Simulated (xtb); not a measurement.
xtb input:

```bash
xtb mol.xyz --gfnff --opt tight --chrg 1 --uhf 0
```
mol.xyz:
```
3

Ga     0.00000000     0.00000000     0.00000000
Cl    -0.00000000    -0.00000000    -2.03809334
Cl     0.00000000     0.00000000     2.03809334
```

Task: What final total energy does it print?

Result: 1.34253 Eh (GFN-FF).
